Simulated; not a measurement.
The numbers below are computed, except where a source is named.
Removal energies from the radon ion Rn9+, [Xe] 4f14 5d9, by Delta-SCF beside the eigenvalue of the level emptied. Level of theory: scalar-relativistic Kohn-Sham, r2SCAN, spin-polarised, spherical densities, finite nucleus; meta-GGA in the generalised Kohn-Sham scheme; Fermi nuclear charge, rms radius of each element as measured or else 0.836 A^(1/3) + 0.57 fm (a radial shooting solver on a logarithmic mesh with Libxc functionals). Open shells are filled with parallel spins first.

| removed from | final configuration | Delta-SCF (eV) | -eigenvalue (eV) |
|---|---|---|---|
| 5d | [Xe] 4f14 5d8 | 177.57 | 167.46 |
| 5p | [Kr] 4d10 4f14 5s2 5p5 5d9 | 265.19 | 253.83 |
| 5s | [Kr] 4d10 4f14 5s1 5p6 5d9 | 341.52 | 329.41 |
| 4f | [Xe] 4f13 5d9 | 366.18 | 346.35 |

Time and hardware: 5 timed runs behind this needed 0.3 s of wall time each, on one thread (processor not recorded).
